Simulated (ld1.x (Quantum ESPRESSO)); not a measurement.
**Rn (Z = 86): one change to a TM potential, before and after**

ld1.x (Quantum ESPRESSO) 7.5 input, shortened:

```
&input
   title='Rn', zed=86., rel=2, dft='PBESOL', iswitch=3,
   config='[Rn] 6d-2', rel_dist='average'
 /
 &inputp
   pseudotype=2, tm=.true., lloc=-1, rcloc=1.40,
   nlcc=.true., rcore=1.10
 /
3
6S  1  0   2.00   0.00  1.25  1.25  0.0
6P  2  1   6.00   0.00  2.00  2.00  0.0
6D  3  2  -2.00   0.25  1.55  1.55  0.0
 &test
   configts(1)='6s2 6p6'
 /
```

Open shells are filled in proportion to 2j + 1 (rel_dist='average').

All-electron outer shells of the reference configuration (PBEsol, scalar-relativistic, ld1.x):

```
shell  level (eV)  outermost node (bohr)  outermost maximum (bohr)
   5p     -127.73                   0.45                      0.81
   5d      -46.24                   0.48                      0.94
   6s      -21.94                   0.90                      1.64
   6p       -7.74                   1.04                      2.06
```

Change: core [Xe] 4f14, valence charge 18; reference 5d10 6s2 6p6; waves now 6s (bound): rc 1.30 bohr; 6p (bound): rc 2.00 bohr; 5d (bound): rc 1.75 bohr; 5f channel at -0.05 Ry: rc 1.80 bohr; local potential all-electron potential smoothed inside 1.15 bohr (lloc = -1); core correction a·sin(br)/r model core inside 0.65 bohr.

Cutoffs: the cutoffs (Ry, on a coarse ladder) from which the occupation-weighted sum of valence levels, in a spherical-Bessel basis at the reference potential, stays within 10 and 1 mRy of its value at 400 Ry; they do not see the model core or the augmentation charge, which bear on the density cutoff. Errors are all-electron minus pseudo energies relative to the spin-unpolarised reference configuration.

Problem. What does the change do?

Solution. The potential gets softer (140 Ry and 260 Ry → 120 Ry and 230 Ry); the bound ghosts move from d, p, s to p, s; the number of tests that count goes from 5 to 6; the range in which the s phases agree narrows (upper end 4.7 → 1.7); the range in which the p3/2 phases agree narrows (upper end at the end of the scan → 3.1). Several settings change at once here, so the effects cannot be laid on one of them.

```tsv
quantity	base	changed
cutoff, loose	140 Ry	120 Ry
cutoff, tight	260 Ry	230 Ry
bound ghosts	s, d3/2, d5/2, p3/2, p1/2	s, p3/2, p1/2
tests counted (converged, no solver errors)	5 of 6	6 of 7
s: phases at 2.20 bohr within 0.05 rad from the reference energy up to (Ry; the scan ends near 5)	4.7	1.7
p1/2: phases at 2.20 bohr within 0.05 rad from the reference energy up to (Ry; the scan ends near 5)	to the end of the scan	4.0
p3/2: phases at 2.20 bohr within 0.05 rad from the reference energy up to (Ry; the scan ends near 5)	to the end of the scan	3.1
d3/2: phases at 2.20 bohr within 0.05 rad from the reference energy up to (Ry; the scan ends near 5)	0.4	to the end of the scan
d5/2: phases at 2.20 bohr within 0.05 rad from the reference energy up to (Ry; the scan ends near 5)	0.9	to the end of the scan
```

Base: Tests not counted: 6s2 6p2 (pseudo-atom not self-consistent, printed error +38.0 eV). Changed file: Tests not counted: 5d10 6s2 6p2 (solver errors, printed error -8.1 eV). A true bound ghost makes a file unfit for plane-wave use even where its test errors are small: the radial tests pick states by their node count and pass the ghost by. Where a test does run into it, the solver fails or the error is huge.

Time and hardware: of two timed runs behind this, the shorter took 2.8 s of wall time and the longer 3 s, on one thread (processor not recorded).
